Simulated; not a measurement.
Relaxation of CH6BClSSi (11 atoms, charge 0, multiplicity 1), to a largest force component of 0.02 eV/Å in at most 40 steps.

Level of theory: RKS PBE0-D4/STO-3G.

```xyz
11
Properties=species:S:1:pos:R:3:forces:R:3
S -2.076 1.287 0.348 0.64 1.94 -0.38
Si -1.210 -0.210 -0.846 -0.04 0.07 -1.14
B 0.664 -0.256 -0.479 2.02 -0.20 1.11
C 1.295 -0.516 1.006 -6.46 -2.31 -0.48
Cl 2.148 0.875 1.556 1.88 2.65 1.02
H -1.309 2.343 -0.235 -1.09 -1.59 0.82
H -1.387 0.081 -2.269 -0.23 -0.20 0.38
H -1.768 -1.490 -0.516 -0.35 -0.16 0.07
H 1.473 -0.050 -1.296 0.06 0.14 -0.27
H 1.878 -1.421 1.032 0.97 -0.75 0.08
H 0.357 -0.701 1.718 2.60 0.43 -1.22
```

Problem. Where does it end, and by what steps?

Solution. It converged. Limits of this set-up: minimal basis. After 26 steps the energy has fallen by 0.893 eV; Cl5 moved furthest, 1.23 Å. Joined: B3–Cl5.

| step | energy less start (eV) | largest force component (eV/Å) | accepted |
| --- | --- | --- | --- |
| 0 | 0.0000 | 6.459 | yes |
| 1 | -0.5372 | 1.460 | yes |
| 2 | -0.6013 | 0.470 | yes |
| 3 | -0.6481 | 0.298 | yes |
| 4 | -0.6525 | 0.176 | yes |
| 5 | -0.6578 | 0.073 | yes |
| 6 | -0.6603 | 0.075 | yes |
| 7 | -0.6850 | 0.292 | yes |
| 8 | -0.7223 | 0.511 | yes |
| 9 | -0.7828 | 0.546 | yes |
| 10 | -0.8378 | 0.287 | yes |
| 11 | -0.7470 | 0.687 | no |
| 12 | -0.8434 | 0.097 | yes |
| 13 | -0.8476 | 0.164 | yes |
| 14 | -0.8529 | 0.159 | yes |
| 15 | -0.8497 | 0.495 | no |
| 16 | -0.8600 | 0.077 | yes |
| 17 | -0.8663 | 0.138 | yes |
| 18 | -0.8674 | 0.348 | yes |
| 19 | -0.8774 | 0.180 | yes |
| 20 | -0.8813 | 0.362 | yes |
| 21 | -0.8873 | 0.165 | yes |
| 22 | -0.8906 | 0.099 | yes |
| 23 | -0.8920 | 0.070 | yes |
| 24 | -0.8924 | 0.047 | yes |
| 25 | -0.8925 | 0.021 | yes |
| 26 | -0.8926 | 0.006 | yes |

```xyz
11
Properties=species:S:1:pos:R:3
S -2.158 0.969 0.586
Si -1.120 -0.083 -0.943
B 0.712 -0.567 -0.433
C 1.176 -0.521 1.061
Cl 1.749 1.164 0.428
H -1.283 2.002 0.595
H -1.135 0.669 -2.181
H -1.874 -1.295 -1.173
H 1.469 -1.018 -1.204
H 2.071 -1.058 1.411
H 0.458 -0.319 1.873
```

Time of the run: 70 s on 1 thread of Arm Neoverse V2 (shared host), peak memory 0.17 GiB.
